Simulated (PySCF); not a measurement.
**Telling isomers of C2H10O3Si2 apart by NMR**

Calculated, not measured (PySCF 2.14.0 with density-fitted response routines): geometry: GFN2-xTB, NMR shieldings at PBE0/pcSseg-1/GIAO. One averaged value for each set of equivalent atoms, no relativistic terms, isolated molecule, a single conformation.

Referencing at the same level of theory: $^{1}$H, $^{13}$C vs TMS. Where no couplings were computed, multiplicities follow the n + 1 count of equivalent neighbours, and m marks all less simple cases (inequivalent or close neighbours, rings, F or P nearby). Shifts are as computed. Against solution values, carbons near 30 ppm lie about +3 ppm off and those near 130 ppm about +5 ppm (rms about the fit 2.1 ppm; single classes can miss by 10 ppm). Of 1328 compounds with measured shifts, 309 miss one by over three times the rms of a fit or turn the order of signals round; such compounds aren't used in these exercises. Signals without a measured value on file couldn't be tested in this way; 1H shifts scatter by 0.2 ppm about their fit, and single ones miss by 0.5 ppm.

(1) Tabulate the signals of `CO[SiH2]O[SiH2]OC`, `CO[SiH2]OCO[SiH3]`, `CO[SiH](OC)O[SiH3]` and their relative energies.

(2) What is the quickest way to tell CO[SiH2]OCO[SiH3] from CO[SiH](OC)O[SiH3]?

(3) What is the quickest way to tell CO[SiH2]O[SiH2]OC from CO[SiH2]OCO[SiH3]?

## Answers

(1) 
```tsv
SMILES	carbon types	δC	δH	E rel. (kcal/mol)
CO[SiH2]O[SiH2]OC	2×CH3	52.3	4.84 (s, 4H), 4.01 (s, 6H)	3.0
CO[SiH2]OCO[SiH3]	1×CH2 1×CH3	84.2, 50.4	5.36 (s, 2H), 4.93 (s, 2H), 4.89 (s, 3H), 3.86 (s, 3H)	46.8
CO[SiH](OC)O[SiH3]	2×CH3	51.9	5.24 (s, 3H), 3.93 (s, 1H), 3.89 (s, 6H)	0.0
```

Energies are electronic energies at PBE0/pcSseg-1 on these geometries, without zero-point or thermal terms, each for the one conformer computed, which needn't be the lowest.

(2) Count the carbon signals: 2 against 1. The first has an sp3 carbon bearing two oxygens (CH2) at 84.2 ppm, the second a methyl carbon bonded to O (CH3) at 51.9 ppm.

(3) Count the carbon signals: 1 against 2. The first has a methyl carbon bonded to O (CH3) at 52.3 ppm, the second an sp3 carbon bearing two oxygens (CH2) at 84.2 ppm. In the proton spectra the most deshielded non-exchanging signals are 4.84 (s, 4H) and 5.36 (s, 2H).

Time and hardware: 3 timed runs behind this (PBE0/pcSseg-1 NMR shielding; inputs of 17 atoms) took 25 to 63 s of wall time each, on one thread of various AMD EPYC, Arm Neoverse and Intel Xeon processors. The hosts were shared with other jobs.
